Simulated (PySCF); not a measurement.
Ga(H)2(Me)(PH3) (CH8GaP), SMILES P.[CH3][GaH2] (of its parts, which are bonded in the computed structure), neutral, multiplicity 1.

Geometry optimised at r2SCAN-D4/def2-SVP. The structure was generated by enumeration; whether it is a known compound was not checked.

Method: PySCF with TDA-PBE/def2-SVPD.

Vertical excitations. Gas-phase values at a fixed geometry. State labels are in the subgroup Cs.

```csv
state,symmetry,energy (eV),λ (nm),f,main pairs
S1,A',5.40,229,0.019,HOMO→LUMO 80 %
S2,A",5.41,229,0.000,"HOMO→LUMO+1 79 %, HOMO−1→LUMO 21 %"
S3,A",5.47,226,0.002,"HOMO−1→LUMO 72 %, HOMO→LUMO+1 19 %"
S4,A',5.48,226,0.009,HOMO→LUMO+2 90 %
S5,A",5.61,221,0.001,HOMO−1→LUMO+2 91 %
S6,A',5.76,215,0.060,HOMO−1→LUMO+1 85 %
S7,A',6.15,201,0.005,HOMO→LUMO+3 97 %
S8,A",6.25,198,0.037,HOMO−1→LUMO+3 99 %
S9,A',6.84,181,0.068,"HOMO−2→LUMO+2 61 %, HOMO−2→LUMO 23 %"
S10,A',6.87,180,0.161,"HOMO−2→LUMO 50 %, HOMO−2→LUMO+2 24 %, HOMO→LUMO+4 15 %"
T1,A',5.19,239,0,HOMO→LUMO 97 %
T2,A",5.30,234,0,"HOMO−1→LUMO 53 %, HOMO→LUMO+1 39 %"
T3,A',5.35,232,0,HOMO→LUMO+2 87 %
T4,A",5.39,230,0,"HOMO→LUMO+1 60 %, HOMO−1→LUMO 36 %"
```
Triplets are in the Tamm–Dancoff approximation.
